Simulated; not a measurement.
Problem. Md36+, configuration [Kr] 4d10 4f14 5s2 5p3. Calculated with a radial shooting solver on a logarithmic mesh with Libxc functionals: Dirac Kohn-Sham, BLYP, spin-unpolarised, spherical densities, point nucleus; open shells fill j = l - 1/2 first. Some entries of the table are withheld. Estimate them.

| orbital | occ. | eigenvalue (eV) | <r> (bohr) |
|---|---|---|---|
| 1s1/2 | 2 | -147448.1 | 0.01177 |
| 2s1/2 | 2 | -29519.28 | 0.04851 |
| 2p1/2 | 2 | -28569.46 | 0.03874 |
| 2p3/2 | 4 | -22394.76 | 0.05029 |
| 3s1/2 | 2 | -8515.895 | 0.1269 |
| 3p1/2 | 2 | -8089.312 | (1) |
| 3p3/2 | 4 | -6626.485 | (2) |
| 3d3/2 | 4 | -5986.929 | 0.1192 |
| 3d5/2 | 6 | -5708.114 | 0.1251 |
| 4s1/2 | 2 | -3089.773 | 0.2718 |
| 4p1/2 | 2 | -2892.959 | (3) |
| 4p3/2 | 4 | -2485.016 | (4) |
| 4d3/2 | 4 | -2183.473 | 0.2981 |
| 4d5/2 | 6 | -2110.455 | 0.3085 |
| 4f5/2 | 6 | (5) | (6) |
| 4f7/2 | 8 | (7) | (8) |
| 5s1/2 | 2 | -1484.113 | 0.5175 |
| 5p1/2 | 2 | (9) | 0.5253 |
| 5p3/2 | 1 | (10) | 0.5803 |
| 5d3/2 | 0 | -1130.401 | 0.5963 |
| 5d5/2 | 0 | -1106.117 | 0.6105 |
| 6s1/2 | 0 | (11) | 0.8587 |

Solution. 
(1) 3p1/2 <r> (bohr): 0.1186
(2) 3p3/2 <r> (bohr): 0.1391
(3) 4p1/2 <r> (bohr): 0.2685
(4) 4p3/2 <r> (bohr): 0.3061
(5) 4f5/2 eigenvalue (eV): -1715.369
(6) 4f5/2 <r> (bohr): 0.2875
(7) 4f7/2 eigenvalue (eV): -1694.367
(8) 4f7/2 <r> (bohr): 0.2922
(9) 5p1/2 eigenvalue (eV): -1397.120
(10) 5p3/2 eigenvalue (eV): -1262.644
(11) 6s1/2 eigenvalue (eV): -884.2616

Time and hardware: the calculation behind this took 0.17 s of wall time on one thread (processor not recorded).
